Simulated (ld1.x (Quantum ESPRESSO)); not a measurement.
Building the PAW potential for Tm (revPBE, scalar-relativistic).

```json
{"Element": "thulium (Tm)", "Generator": "ld1.x (Quantum ESPRESSO) 7.5", "Type": "PAW", "Functional": "revPBE", "Relativity": "scalar-relativistic", "Frozen core": "[Kr] 4d10 5s2", "Valence charge": "21", "Reference configuration": "4f13 5p6 5d0 6s2 6p0", "Partial waves": "6s (bound): rcut 2.65, rcutus 3.25 bohr; 6s channel at 4.8 Ry: rcut 2.65, rcutus 3.25 bohr; 5p (bound): rcut 1.95, rcutus 2.60 bohr; 6p (bound, empty): rcut 1.95, rcutus 2.60 bohr; 5d (bound, empty): rcut 2.10, rcutus 2.40 bohr; 5d channel at 5.05 Ry: rcut 2.10, rcutus 2.40 bohr; 4f (bound): rcut 0.65, rcutus 0.75 bohr; 4f channel at 0.3 Ry: rcut 0.65, rcutus 0.75 bohr", "Local potential": "all-electron potential smoothed inside 0.60 bohr (lloc = -1)", "Core correction": "Bessel-smoothed model core, default radius (core density twice the valence density)", "Augmentation charge": "PSQ, inside the norm-conserving radii"}
```

All-electron outer shells of the reference configuration (revPBE, scalar-relativistic, ld1.x):

```
shell  level (eV)  outermost node (bohr)  outermost maximum (bohr)
   4d     -171.60                   0.24                      0.50
   5s      -53.37                   0.59                      1.10
   5p      -26.89                   0.63                      1.26
   6s       -3.82                   1.49                      3.37
   4f       -3.06                      –                      0.50
   6p       -1.12                   1.84                      4.67
   5d       -0.74                   0.72                      2.10
```

Task: Is a potential produced?

Result: No. ld1.x (Quantum ESPRESSO) 7.5 stopped with "new_paw_hamiltonian: negative rho": the pseudo-density turned negative during the self-consistent test, most likely because a state had been found with a wrong node count and its wave set to zero before. Before that it printed "Warning: n=1, l=0 expected 0 nodes, found 1".

The calculation behind this lasted 0.78 s of wall time on one thread (processor not recorded).
